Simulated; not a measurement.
All-electron atom: Ge3+ in [Ar] 3d10 4s1 (the NIST ground configuration).

All-electron calculation, Dirac Kohn-Sham, OLYP, spin-unpolarised, spherical densities, finite nucleus; Fermi nuclear charge, rms radius 4.0742 fm. Program: a radial shooting solver on a logarithmic mesh with Libxc functionals.

Energy parts (eV):
| part | energy |
|---|---|
| total | -57082.150 |
| kinetic | 58293.302 |
| electron-nucleus | -136780.475 |
| Hartree | 23575.696 |
| exchange-correlation | -2170.673 |

Orbitals (lengths in bohr, moments of r in powers of bohr; r(max) is where P^2 peaks):
orbital  occ.  eigenvalue (eV)   r(max)       <r^4>      <r>  small-component weight
1s1/2       2        -10990.91  0.03073  0.00002276  0.04701                1.34e-02
2s1/2       2        -1406.652   0.1761    0.004684   0.2097                2.60e-03
2p1/2       2        -1255.283   0.1392    0.003288   0.1812                2.58e-03
2p3/2       4        -1223.406   0.1421    0.003511   0.1848                2.53e-03
3s1/2       2        -202.9238   0.5426      0.3238   0.6236                5.95e-04
3p1/2       2        -152.9245   0.5376      0.3977   0.6386                5.45e-04
3p3/2       4        -148.6439   0.5461      0.4243   0.6491                5.31e-04
3d3/2       4         -63.8063   0.5010      0.9857   0.7175                4.07e-04
3d5/2       6         -63.2085   0.5039       1.012   0.7222                4.03e-04
4s1/2       1         -39.8918    1.621       24.14    1.866                8.87e-05
4p1/2       0         -29.9498    1.863       46.03    2.181                6.58e-05
4p3/2       0         -29.5861    1.890       48.20    2.208                6.45e-05

The highest occupied level is 4s1/2 at -39.892 eV. The electron density at the nucleus is 3.169e+04 e/bohr^3. The density falls to 0.001 e/bohr^3 at r = 3.07 bohr. For comparison, the ionisation energy in NIST's Atomic Spectra Database is 45.716 eV (measured). In exact Kohn-Sham theory the highest level is minus the ionisation energy, but local and semilocal functionals leave it too shallow, through self-interaction and a potential that decays too fast; potentials with the right tail come closer. Summed over all electrons, <r^2> = 14.72 bohr^2, which gives a Langevin (diamagnetic) susceptibility term of -11.7 x 10^-6 cm^3/mol.

Beside tabulated values, note that spin-unpolarised runs miss the spin-polarisation part of the exchange energy of open shells.

Time and hardware: the run behind this needed 0.09 s of wall time on one thread (processor not recorded).
